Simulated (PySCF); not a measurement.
Al2Br2Cl4, singlet, geometry from GFN2-xTB (such geometries of metal compounds can be far from the true shape); HF/STO-3G (PySCF).

This input is right and runs as meant.

The PySCF input:
```python
from pyscf import gto, scf

mol = gto.M(
    atom='''
Al    1.717152    0.003338   -0.115483
Al   -1.688375   -0.003618    0.125009
Br   -0.022916    1.781396   -0.457527
Cl    2.088977    0.000044    1.870813
Cl    2.816224    0.011147   -1.804595
Br   -0.013608   -1.783733   -0.450217
Cl   -1.777498    0.009831    2.143786
Cl   -3.013602   -0.018510   -1.393260
''',
    basis='sto-3g',
    charge=0,
    spin=0,
    verbose=5,
)

mf = scf.RHF(mol)
mf.kernel()
```

It converges to -7386.25118 Eh.

Edit:
```diff
     atom='''
-Al    1.717152    0.003338   -0.115483
-Al   -1.688375   -0.003618    0.125009
-Br   -0.022916    1.781396   -0.457527
-Cl    2.088977    0.000044    1.870813
-Cl    2.816224    0.011147   -1.804595
-Br   -0.013608   -1.783733   -0.450217
-Cl   -1.777498    0.009831    2.143786
-Cl   -3.013602   -0.018510   -1.393260
+Al    1.71715213    0.00333849   -0.11548338
+Al   -1.68837501   -0.00361759    0.12500865
+Br   -0.02291585    1.78139618   -0.45752693
+Cl    2.08897660    0.00004350    1.87081272
+Cl    2,81622403    0.01114722   -1.80459514
+Br   -0.01360795   -1.78373263   -0.45021681
+Cl   -1.77749826    0.00983099    2.14378603
+Cl   -3.01360150   -0.01850979   -1.39326023
 ''',
```

**Question.** What does the program do after this edit?

**Answer.** A coordinate of atom 5 has a decimal comma. The run doesn't converge: `SCF not converged.`.

Edit:
```diff
     atom='''
-Al    1.717152    0.003338   -0.115483
-Al   -1.688375   -0.003618    0.125009
-Br   -0.022916    1.781396   -0.457527
-Cl    2.088977    0.000044    1.870813
-Cl    2.816224    0.011147   -1.804595
-Br   -0.013608   -1.783733   -0.450217
-Cl   -1.777498    0.009831    2.143786
-Cl   -3.013602   -0.018510   -1.393260
+Al    1.71715213    0.00333849   -0.11548338
+Al   -1.68837501   -0.00361759    0.12500865
+Br   -0.02291585    1.78139618   -0.45752693
+Cl    2.08897660    0.00004350    1.87081272
+Cl    2.81622403    0.01114722   -1.80459514
+Cl    2.81622403    0.01114722   -1.80459514
+Br   -0.01360795   -1.78373263   -0.45021681
+Cl   -1.77749826    0.00983099    2.14378603
+Cl   -3.01360150   -0.01850979   -1.39326023
 ''',
```

**Question.** Predict the outcome of the edited job.

**Answer.** The line of atom 5 was pasted twice. The program stops before any SCF cycle: `RuntimeError: Electron number 181 and spin 0 are not consistent`.

Edit:
```diff
     spin=0,
+    unit='Bohr',
 )
```

**Question.** Predict the outcome of the edited job.

**Answer.** unit='Bohr' was typed over coordinates in ångström. The run ends without an error, but with the wrong result: -7369.75952 Eh against -7386.25118 Eh for the correct input (16.49 Eh). Signs: nuclear repulsion 3444.98 Eh in place of 1823.01 Eh.

Edit:
```diff
     atom='''
-Al    1.717152    0.003338   -0.115483
-Al   -1.688375   -0.003618    0.125009
-Br   -0.022916    1.781396   -0.457527
-Cl    2.088977    0.000044    1.870813
-Cl    2.816224    0.011147   -1.804595
-Br   -0.013608   -1.783733   -0.450217
-Cl   -1.777498    0.009831    2.143786
-Cl   -3.013602   -0.018510   -1.393260
+Al    1.71715213    0.00333849   -0.11548338
+Al   -1.68837501   -0.00361759    0.12500865
+Br   -0.02291585    1.78139618   -0.45752693
+Cl    2.08897660    0.00004350    1.87081272
+Cl    2.81622403    0.01114722
+Br   -0.01360795   -1.78373263   -0.45021681
+Cl   -1.77749826    0.00983099    2.14378603
+Cl   -3.01360150   -0.01850979   -1.39326023
 ''',
```

**Question.** Predict the outcome of the edited job.

**Answer.** The z coordinate of atom 5 was lost. The program stops before any SCF cycle: `ValueError: Coordinates error in Cl    2.81622403    0.01114722`.
